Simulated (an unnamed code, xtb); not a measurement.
# C4H8S2Si: 6 structures ranked

6 gas-phase structures of C4H8S2Si, from a drawn sample of its isomers (lower ones may exist). Each was relaxed with GFN2-xTB; where two conformers were screened, the lower at r2SCAN-D4/def2-SVP is listed:

A. `C=C[SiH]1SCCS1`, a singlet
B. `C1C[C@]2(CS[SiH2]2)S1`, a singlet
C. `C/C=C1/SC[SiH2]S1`, a singlet
D. `CC#C[Si@H](S)SC`, a singlet
E. `S[SiH2]SC=C1CC1`, a singlet
F. `C#CCS[SiH2]SC`, a singlet

**Question.** Which do you expect lowest at r2SCAN-D4/def2-SVP, and how would the others follow?

**Answer.** Calculated order at r2SCAN-D4/def2-SVP: A (0.0), C (15.6), D (17.7), E (33.9), B (35.4), F (47.4) kcal/mol.

Energies above the lowest of each column, in kcal/mol; the last columns are at B3LYP/def2-SVP geometries and were run for some of them only (a dash: not run or not comparable):

| structure | GFN2-xTB | HF/STO-3G | r2SCAN-D4/def2-SVP | B3LYP/def2-SVP | CCSD(T)/def2-SVP + ΔMP2/def2-TZVPP |
| --- | --- | --- | --- | --- | --- |
| A | 0.0 | 0.0 | 0.0 | 0.0 | 0.0 |
| C | 5.7 | 5.5 | 15.6 | 16.3 | 18.1 |
| D | 17.2 | 29.8 | 17.7 | 13.8 | 15.9 |
| E | 13.0 | 53.7 | 33.9 | – | – |
| B | 6.1 | 12.8 | 35.4 | – | – |
| F | 23.5 | 52.0 | 47.4 | – | – |

Every level run on A puts it lowest or level with the lowest. CCSD(T)/def2-SVP + ΔMP2/def2-TZVPP orders those it was run on as A (0.0), D (15.9), C (18.1) kcal/mol. Some further structures that were screened fall inside this span and aren't listed. Flexible structures stand in one conformer each, not always the lowest. D keeps a small imaginary mode. Frequencies (GFN2-xTB) were run for A, C, D alone. ΔMP2 is the change of the MP2 energy from the smaller to the larger basis.

Over these structures GFN2-xTB departs from r2SCAN-D4/def2-SVP by 10.6 kcal/mol on average once a common shift is removed. The r2SCAN-D4/def2-SVP energy: about 2.6 s on a shared host (unnamed code).

Hardware for the timed run behind this: 4 threads of Arm Neoverse V1. The machine was shared with other jobs. The unnamed code was a development build.
